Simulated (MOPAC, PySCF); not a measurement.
Members of the series B-XY, Y = chloro; each row names its spin state. All species are isolated molecules in the gas phase. One relaxed conformer stands for each flexible species; it need not be the lowest. Strings in code marks are SMILES.

Quantity: adiabatic spin-state energy, in kJ/mol. HF references are unrestricted for open shells and restricted for singlets. Semi-empirical values (MOPAC) are differences of heats of formation. Levels without diffuse functions put anions too high.

Level 1: B3LYP/6-311+G** // B3LYP-D3(BJ)/def2-TZVPD (PySCF)
Level 2: BP86/6-31G* // B3LYP-D3(BJ)/def2-TZVPD (PySCF)
Level 3: HF/3-21G // B3LYP-D3(BJ)/def2-TZVPD (PySCF)
Level 4: PM6 // B3LYP-D3(BJ)/def2-TZVPD (MOPAC)

```
species                                          level 1  level 2  level 3  level 4
-----------------------------------------------  -------  -------  -------  -------
`O[B-]Cl`: multiplicity 3 minus multiplicity 1     168.1    146.9     88.5    136.5
`N[B-]Cl`: multiplicity 3 minus multiplicity 1     158.3    125.6     72.4    130.9
`Cl[B-]Cl`: multiplicity 3 minus multiplicity 1    108.7     91.9    25.24    134.4
`B[B-]Cl`: multiplicity 3 minus multiplicity 1      43.8    31.92    -45.4   -21.74
`S[B-]Cl`: multiplicity 3 minus multiplicity 1      89.7     60.6     9.52     46.3
```
